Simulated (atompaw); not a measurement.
## Building the PAW (atompaw) potential for oxygen (LDA (PW92), non-relativistic).

oxygen, PAW, made with atompaw 4.2.0.5 (LDA (PW92), non-relativistic). Core [He], reference 2s2 2p4. Waves: 2s (bound): rc 2.10 bohr; 2s channel at -0.7 Ry: rc 2.10 bohr; 2p (bound): rc 2.10 bohr; 2p channel at 1.75 Ry: rc 2.10 bohr. Local part: vpsmatchnc scheme with l = 2 at 0.5 Ry, radius 1.80 bohr. Core correction: smooth core density matched at 1.90 bohr. Augmentation charge: besselshape compensation charge, radius 1.95 bohr; PAW radius 2.10 bohr; waves and projectors: custom rrkj vanderbiltortho.

(1) Does this generation succeed?

## Answers

(1) No. atompaw 4.2.0.5 stopped with "atompaw: The overlap operator has at least one negative eigenvalue!": the overlap operator built from these waves and projectors is not positive definite.

Time and hardware: the atompaw run behind this lasted 0.22 s of wall time on one thread (processor not recorded).
